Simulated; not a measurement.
Reactions of `N=[CH][AlH][CH2][SiH3]`.

Calculated with an electronic-structure code (gas phase, PBE0-D4/def2-TZVP geometries, no zero-point term in ΔE). CBS: MP2 limit from def2 TZ/QZ plus the TZ coupled-cluster correction, frozen cores. This one scheme is used for every species. Functionals use def2-TZVPP. For Se outer-core shells are correlated without core-valence functions, which leaves a few kJ/mol of doubt a bond. Scalar relativity is left out up to krypton. One conformer a species, not always the lowest.

| reaction | HF/CBS(def2) (kcal/mol) | ωB97M-V (kcal/mol) |
| --- | --- | --- |
| `N=[CH][AlH][CH2][SiH3]` + `C=CCS` → `C=CCS[SiH3]` + `[CH3][AlH][CH]=N` | -11.4 | -12.1 |
| `N=[CH][AlH][CH2][SiH3]` + `N[SiH2]F` → `F[SiH2]N[SiH3]` + `[CH3][AlH][CH]=N` | -13.1 | -9.8 |
| `N=[CH][AlH][CH2][SiH3]` + H₂Se → `N=C[SeH]` + `[AlH2][CH2][SiH3]` | 4.6 | 4.7 |
| `N=[CH][AlH][CH2][SiH3]` + CH₃OH → `COC=N` + `[AlH2][CH2][SiH3]` | -7.4 | -5.8 |
| `N=[CH][AlH][CH2][SiH3]` + `SSS` → `[SiH3]CSSS` + `N=[CH][AlH2]` | 14.6 | 14.4 |
| `N=[CH][AlH][CH2][SiH3]` + `C[SiH](N)O` → `C[SiH](N)O[SiH3]` + `[CH3][AlH][CH]=N` | -29.0 | -22.9 |
| `N=[CH][AlH][CH2][SiH3]` + `C=C[Si](N)(O)F` → `C=C[Si](N)(F)O[SiH3]` + `[CH3][AlH][CH]=N` | -28.7 | -22.1 |
| `N=[CH][AlH][CH2][SiH3]` + `B[SiH2]O` → `B[SiH2]OC[SiH3]` + `N=[CH][AlH2]` | 26.3 | 30.2 |
| `N=[CH][AlH][CH2][SiH3]` + `OB(F)F` → `FB(F)O[SiH3]` + `[CH3][AlH][CH]=N` | -24.4 | -18.2 |
| `N=[CH][AlH][CH2][SiH3]` + H₂ → `[AlH2][CH2][SiH3]` + `C=N` | -12.8 | -6.2 |

Question: Give the CCSD(T)/CBS values in the same order. (An estimate is asked.)

Answer: The calculation gave: -12.3, -10.0, 4.8, -3.9, 13.8, -22.9, -22.3, 31.1, -18.2, -5.9 kcal/mol.

Largest T1 diagnostic: 0.014, for `SSS`.

Wall-clock times of runs on species here (2 to 15 atoms): PBE0-D4/def2-TZVPP single point (24 runs), 0.05 to 5.5 s each on 2 to 4 threads, plus one NVIDIA H100 GPU for 2 of the runs; PBE0-D4/def2-TZVP vibrational analysis (19 runs), 0.15 s to 3.8 min each on 2 to 4 threads, plus one NVIDIA H100 GPU for one of the runs. They ran on various AMD EPYC, Arm Neoverse and Intel Xeon processors (where recorded). Some hosts and some GPUs were shared, and the program was a development build.
